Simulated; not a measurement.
input.yaml

```yaml
crystal:
  periodic: [false, false, false]
  atoms:
    - { symbol: B, position_ang: [0.0, 0.0, 0.0] }
    - { symbol: H, position_ang: [0.0, 0.0, 1.54] }
    - { symbol: C, position_ang: [1.3856, 0.0, -0.8] }
    - { symbol: H, position_ang: [1.7152, -1.0462, -0.9702] }
    - { symbol: H, position_ang: [1.2491, 0.508, -1.7774] }
    - { symbol: H, position_ang: [2.1552, 0.5381, -0.2082] }
    - { symbol: C, position_ang: [-1.3856, 0.0, -0.8] }
    - { symbol: H, position_ang: [-1.9458, -0.9305, -0.5708] }
    - { symbol: H, position_ang: [-1.9898, 0.8797, -0.4946] }
    - { symbol: H, position_ang: [-1.1839, 0.0508, -1.8903] }
    - { symbol: O, position_ang: [0.0766, 1.621, 0.5392] }
    - { symbol: H, position_ang: [0.4753, 1.6492, 1.4668] }
    - { symbol: H, position_ang: [0.0407, 0.8604, 1.537] }
basis:
  gaussian: { orbitals: "6-31G*" }
hamiltonian:
  xc: b3lyp
  dispersion: d4
relax:
  f_tol: 0.15
  max_steps: 25
  restrain:
    - { distance: [0, 10], at: 1.41, k: 30.0 }
    - { distance: [12, 1], at: 0.66, k: 30.0 }
    - { distance: [0, 1], at: 2.39, k: 30.0 }
    - { distance: [12, 10], at: 2.21, k: 30.0 }
output:
  orbitals: {}
```

Command:

```bash
$ dft run input.yaml --threads 1 --pin off --max-ram 2048MiB --backend cpu --events-out ev --progress --plain --runs-dir out
```

Hardware: 1 thread of Arm Neoverse V1, on a shared host.

**Question.** Roughly how long does this run take, and how much memory?

**Answer.** 45 s, with a peak of 0.15 GiB, for 12 ionic steps.
